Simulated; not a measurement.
The gradient vanishes at this geometry of CH2BN.

```xyz
5

C     -0.1760    -0.1418    -0.0048
B      1.2079    -0.0291     0.0006
N     -1.3968    -0.4112    -0.0152
H      2.3693     0.1514     0.0077
H     -2.0041     0.4307     0.0117
```
Charge 0, spin multiplicity 1.

Q: A frequency calculation with PBE/def2-TZVP, restricted as run follows. What does it show?

A: Minimum. Vibrational wavenumbers (cm⁻¹): 239, 323, 420, 769, 1091, 1135, 1896, 2818, 3202. Another start of this set ends 47.8 kcal/mol lower at this level (BC#N; C2v).
